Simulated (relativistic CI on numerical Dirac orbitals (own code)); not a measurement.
## Db IV: what numerical and physical settings do to a radial Dirac CI calculation

Reference input:

```
atom Db  Z=105  charge=3  electrons=102
nucleus A=268  rms_radius_fm=5.9599
hamiltonian dirac-coulomb  breit=on  qed=on  c_scale=1
orbitals kli  potential=per-configuration
slater_scale 1
correlation none
mixing on
grid step=0.0125 r_max=80.9
scf mixing=0.4 start=green max_iterations=150 tolerance=2e-08 node_fill=0.05
configurations
  [Rn] 5f14 6d2
  [Rn] 5f14 7s2
  [Rn] 5f14 6d 7p
end
```

Computed lowest total energy -39590.35550 Ha, first excitation 7478.5 cm⁻¹, 39 SCF steps. Runs with settings changed; * marks those that are bad on purpose (the QED terms keep the true α when c is scaled):

```
                                                             Changed    Outcome  Lowest level   ΔE (Ha)  First excitation (cm⁻¹)  SCF steps                                                                             Message
iteration limit 30, speed of light × 2, start potential thomas-fermi  converged       6d² ³F2      3630                   2001.9         35                                                                                    
                        iteration limit 20, nuclear radius 6.5559 fm  converged       6d² ³F2      9.12                   7482.1         39                                                                                    
                                                    Slater scale 1.2  converged       6d² ³F2  -0.00519                   7340.6         39                                                                                    
                                                  iteration limit 30  converged       6d² ³F2         0                   7478.5         39                                                                                    
                                        nuclear radius 595.9948 fm *  converged       6d² ³F2      7760                  12027.1         37                                                                                    
                                      configuration list: overfill *    refused                                                           0  configuration [Xe] 4f14 5d10 5f14 6s2 6d11: a shell holds more than 4l+2 electrons
```

With so few configurations and no correlation, terms lie too far apart (by 10 to 50 % near neutrality), their order can be wrong, and levels of other configurations are missing.
